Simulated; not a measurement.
Q: Pa XXVI, configuration [Kr] 4d10 4f14 5s2 5p4. All-electron calculation, Dirac Kohn-Sham, relativistic LDA (MacDonald-Vosko exchange, VWN5 correlation), spin-unpolarised, spherical densities, finite nucleus; open shells fill j = l - 1/2 first; Fermi nuclear charge, rms radius 5.6995 fm. Program: a radial shooting solver on a logarithmic mesh with Libxc functionals. Some entries of the table are withheld. Estimate them.

| orbital | occ. | eigenvalue (eV) | <1/r> (bohr^-1) | <r^2> (bohr^2) |
|---|---|---|---|---|
| 1s1/2 | 2 | -112393.8 | 119.4 | 0.0002730 |
| 2s1/2 | 2 | -21442.93 | 30.14 | 0.004023 |
| 2p1/2 | 2 | -20722.07 | 30.10 | 0.002776 |
| 2p3/2 | 4 | -17151.99 | 22.43 | 0.003938 |
| 3s1/2 | 2 | -5856.739 | 11.00 | 0.02594 |
| 3p1/2 | 2 | -5524.160 | 10.92 | 0.02329 |
| 3p3/2 | 4 | -4701.112 | 8.890 | 0.02939 |
| 3d3/2 | 4 | -4164.977 | 8.802 | (1) |
| 3d5/2 | 6 | -3995.521 | 8.385 | (2) |
| 4s1/2 | 2 | -1926.773 | 4.745 | 0.1195 |
| 4p1/2 | 2 | -1775.991 | 4.642 | 0.1190 |
| 4p3/2 | 4 | -1559.211 | 3.943 | 0.1457 |
| 4d3/2 | 4 | -1315.739 | (3) | 0.1441 |
| 4d5/2 | 6 | -1275.018 | (4) | 0.1525 |
| 4f5/2 | 6 | (5) | 3.382 | 0.1427 |
| 4f7/2 | 8 | (6) | 3.328 | 0.1465 |
| 5s1/2 | 2 | -848.5045 | 2.254 | 0.4598 |
| 5p1/2 | 2 | -785.8631 | 2.171 | 0.4843 |
| 5p3/2 | 2 | -722.7768 | 1.938 | 0.5675 |

A: 
(1) 3d3/2 <r^2> (bohr^2): 0.02203
(2) 3d5/2 <r^2> (bohr^2): 0.02365
(3) 4d3/2 <1/r> (bohr^-1): 3.775
(4) 4d5/2 <1/r> (bohr^-1): 3.630
(5) 4f5/2 eigenvalue (eV): -953.6576
(6) 4f7/2 eigenvalue (eV): -942.8514

Time and hardware: the run behind this took 0.12 s (wall time) on one thread (processor not recorded).
